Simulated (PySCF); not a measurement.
**H₃NSi, SMILES `[N][SiH3]` (charge 0, multiplicity 3)**

All values below come from B3LYP-D3(BJ)/def2-TZVP in PySCF.

```
Property                                             Result
-----------------------------  ----------------------------
highest occupied spin orbital                      -8.35 eV
dipole moment                                        1.73 D
total energy                                   -345.9876 Ha
cost                           very roughly 25 core-seconds
```

```xyz
5

N      1.6963     0.0468     0.2580
Si    -0.0713    -0.0020    -0.0108
H     -0.4979     1.2870    -0.6067
H     -0.3817    -1.1204    -0.9334
H     -0.7454    -0.2115     1.2930
```
Charge 0, spin multiplicity 3.
